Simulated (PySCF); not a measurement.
GaH₂Cl, SMILES [Cl][GaH2]. Heavy atoms are numbered as in [GaH2:1][Cl:4]. Hydrogens are named by the atom that carries them.

Coordinates come from a B3LYP-D3(BJ)/def2-TZVP optimisation.

Calculation: PBE/def2-TZVPD in PySCF.

Mulliken values depend strongly on the basis, most of all with diffuse functions as here. ESP charges are fitted to the potential on shells at 1.4 to 2.0 van der Waals radii. Atomic charges (e), one atom of each kind:

```tsv
atom	IAO	Mulliken	ESP fit	meta-Löwdin
Ga1 (GaH2)	0.54	0.45	0.60	?
H on Ga1	-0.12	-0.09	-0.15	?
Cl4	-0.31	-0.27	-0.29	?
```

**Question.** Fill in the missing entries. (Estimate from the structure and the level; the computed values follow.)

**Answer.** 
- Ga1 (GaH2), meta-Löwdin: 0.38
- H on Ga1, meta-Löwdin: -0.05
- Cl4, meta-Löwdin: -0.29
